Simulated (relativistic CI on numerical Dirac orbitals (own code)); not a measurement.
## Electric-dipole transitions in Cf⁷²⁺

Calculated at this level of theory: Dirac-Coulomb-Breit CI, separate exchange-only KLI orbitals for each configuration, model QED, unscaled Slater integrals (own radial code, finite nucleus).

Configurations in the expansion (outside the closed core [Ne]): 3s²3p⁶3d⁸, 3s²3p⁵3d⁹, 3s²3p⁴3d¹⁰, 3s3p⁶3d⁹, 3p⁶3d¹⁰, 3s3p⁵3d¹⁰, 3s²3p⁶3d⁷4s, 3s²3p⁶3d⁷4p, 3s²3p⁴3d⁹4s, 3s²3p⁶3d⁷4d, 3s²3p⁵3d⁸4s, 3s²3p⁶3d⁷4f, 3s²3p⁴3d⁹4p, 3s²3p⁴3d⁹4d, 3s²3p⁵3d⁸4p, 3s²3p⁶3d⁶4s². Levels of other configurations are missing.

```
λ vac (Å)                  Lower                   Upper   A (s⁻¹)  log gf  S velocity/length
   3.0577      3s²3p⁶3d⁸ ³F4 [1]  3s²3p⁵3d⁸4s ³D°3 [132]  6.61e+13   -0.19               0.95
   3.0626      3s²3p⁶3d⁸ ³F4 [1]  3s²3p⁵3d⁸4s ³F°4 [128]  3.00e+13   -0.42               0.96
   3.0885      3s²3p⁶3d⁸ ³F4 [1]  3s²3p⁵3d⁸4s ³F°4 [123]  5.68e+13   -0.14               0.95
   3.1054      3s²3p⁶3d⁸ ¹D2 [2]  3s²3p⁵3d⁸4s ³D°3 [121]  6.99e+13   -0.15               0.95
   3.1095      3s²3p⁶3d⁸ ³F4 [1]  3s²3p⁵3d⁸4s ³G°5 [117]  8.52e+13    0.13               0.95
   3.1983      3s²3p⁶3d⁸ ³F4 [1]   3s²3p⁶3d⁷4p ³D°3 [98]  3.33e+13   -0.45               1.00
   3.2112      3s²3p⁶3d⁸ ³F4 [1]   3s²3p⁶3d⁷4p ³F°4 [95]  5.41e+13   -0.12               0.98
   3.2131      3s²3p⁶3d⁸ ¹G4 [6]  3s²3p⁶3d⁷4p ¹G°4 [162]  4.10e+13   -0.24               0.98
   3.3926      3s²3p⁶3d⁸ ³F4 [1]   3s²3p⁶3d⁷4p ³G°5 [71]  4.06e+13   -0.11               0.98
   3.4040      3s²3p⁶3d⁸ ³F4 [1]   3s²3p⁶3d⁷4p ⁵D°4 [65]  3.16e+13   -0.31               0.98
   3.4041      3s²3p⁶3d⁸ ¹G4 [6]  3s²3p⁶3d⁷4p ¹G°4 [111]  4.69e+13   -0.13               0.98
   6.5790      3s²3p⁶3d⁸ ³F2 [8]     3s²3p⁵3d⁹ ³D°1 [23]  4.95e+13   -0.02               0.88
   6.6046      3s²3p⁶3d⁸ ³F3 [4]     3s²3p⁵3d⁹ ³F°3 [21]  1.55e+13   -0.15               0.88
   6.6227    3s²3p⁵3d⁹ ³F°3 [16]     3s²3p⁴3d¹⁰ ¹D2 [29]  5.79e+13    0.28               0.96
   6.6350      3s²3p⁶3d⁸ ³F3 [4]     3s²3p⁵3d⁹ ³P°2 [20]  1.86e+13   -0.21               0.88
   6.6756      3s²3p⁶3d⁸ ¹G4 [6]     3s²3p⁵3d⁹ ³F°3 [21]  4.03e+13    0.28               0.87
   6.6856      3s²3p⁶3d⁸ ³P2 [5]     3s²3p⁵3d⁹ ³P°2 [20]  2.18e+13   -0.14               0.89
   6.7558      3s²3p⁶3d⁸ ³F2 [8]     3s²3p⁵3d⁹ ³F°2 [22]  2.75e+13   -0.03               0.89
   7.2262    3s²3p⁴3d¹⁰ ³P2 [18]     3s3p⁵3d¹⁰ ¹P°1 [37]  5.02e+13    0.07               0.98
   7.2420    3s²3p⁵3d⁹ ¹D°2 [11]       3s3p⁶3d⁹ ¹D2 [25]  2.30e+13   -0.04               1.01
   7.2539    3s²3p⁵3d⁹ ³F°4 [10]       3s3p⁶3d⁹ ³D3 [24]  4.04e+13    0.35               0.96
   7.3499    3s²3p⁵3d⁹ ³F°3 [16]       3s3p⁶3d⁹ ³D2 [27]  3.00e+13    0.08               0.94
   7.4183    3s²3p⁵3d⁹ ³D°3 [12]       3s3p⁶3d⁹ ³D3 [24]  1.64e+13   -0.02               1.00
   7.4542    3s²3p⁴3d¹⁰ ³P2 [18]     3s3p⁵3d¹⁰ ³P°2 [36]  2.97e+13    0.09               0.99
   14.912   3s²3p⁶3d⁷4s ⁵F5 [30]  3s²3p⁵3d⁸4s ³F°4 [128]  7.75e+12    0.37               0.88
   15.023      3s²3p⁶3d⁸ ³F4 [1]     3s²3p⁵3d⁹ ³D°3 [12]  6.47e+12    0.19               0.76
   15.326      3s²3p⁶3d⁸ ³F3 [4]     3s²3p⁵3d⁹ ³D°2 [14]  3.61e+12   -0.20               0.76
   15.456      3s²3p⁶3d⁸ ¹G4 [6]     3s²3p⁵3d⁹ ³F°3 [16]  3.91e+12   -0.01               0.75
   15.548    3s²3p⁵3d⁹ ³D°3 [12]     3s²3p⁴3d¹⁰ ³P2 [18]  6.82e+12    0.09               0.93
   15.662   3s²3p⁶3d⁷4s ⁵F5 [30]  3s²3p⁵3d⁸4s ⁵F°5 [122]  4.51e+12    0.26               1.00
   15.721      3s²3p⁶3d⁸ ¹D2 [2]     3s²3p⁵3d⁹ ¹D°2 [11]  3.46e+12   -0.19               0.80
   15.745      3s²3p⁶3d⁸ ³F4 [1]     3s²3p⁵3d⁹ ³F°4 [10]  1.51e+12   -0.30               0.76
   17.848  3s²3p⁶3d⁷4p ³F°3 [43]   3s²3p⁶3d⁷4d ³G4 [146]  6.19e+12    0.43               1.00
   17.850  3s²3p⁶3d⁷4p ³G°5 [39]   3s²3p⁶3d⁷4d ³H6 [139]  7.06e+12    0.64               1.02
   19.302   3s²3p⁶3d⁷4s ³H6 [51]  3s²3p⁶3d⁷4p ³H°6 [166]  3.52e+12    0.41               0.99
   19.364   3s²3p⁶3d⁷4s ³F4 [56]  3s²3p⁶3d⁷4p ³G°5 [175]  4.79e+12    0.47               1.06
   19.410   3s²3p⁶3d⁷4s ³F4 [31]   3s²3p⁶3d⁷4p ³F°4 [95]  3.86e+12    0.29               0.99
   19.414   3s²3p⁶3d⁷4s ⁵F4 [44]  3s²3p⁶3d⁷4p ⁵G°5 [149]  5.90e+12    0.56               1.05
   19.417   3s²3p⁶3d⁷4s ⁵F5 [30]   3s²3p⁶3d⁷4p ³G°5 [93]  3.06e+12    0.28               0.99
   19.425   3s²3p⁶3d⁷4s ⁵F5 [30]   3s²3p⁶3d⁷4p ⁵G°6 [92]  5.86e+12    0.63               1.06
   19.427   3s²3p⁶3d⁷4s ³D3 [34]  3s²3p⁶3d⁷4p ³F°4 [100]  5.55e+12    0.45               1.03
   19.429   3s²3p⁶3d⁷4s ³P2 [32]   3s²3p⁶3d⁷4p ³D°3 [98]  4.92e+12    0.29               1.02
   19.445   3s²3p⁶3d⁷4s ⁵F5 [46]  3s²3p⁶3d⁷4p ⁵G°6 [152]  5.84e+12    0.63               1.07
   19.460   3s²3p⁶3d⁷4s ³F4 [31]   3s²3p⁶3d⁷4p ³D°3 [94]  4.76e+12    0.28               0.96
   19.511   3s²3p⁶3d⁷4s ³H6 [51]  3s²3p⁶3d⁷4p ³I°7 [158]  5.90e+12    0.70               1.08
```

Terms are leading LS components. Brackets give the number of a level in order of energy, since labels repeat. The list gives strong lines, with weight on those to low levels, among the lowest 200 of 1385 levels, so that lines to higher ones, which can be the strongest, are missing. Levels whose partners in the same complex of configurations lie outside the list can be far off, and so can their lines. Rates are taken at the computed energies, electric ones in the length gauge. A velocity-to-length ratio far from 1 marks an uncertain rate.

At this charge energies of transitions that change n are usually good to better than 1 %, and those within a shell (Δn = 0) to a few per cent.

LS names give the leading component of a level, which can be under half, so a name can repeat, a term be missing and a line seem to break the LS rules.

Run time: the calculation behind this needed 1.1 s of wall time on one thread (processor not recorded).
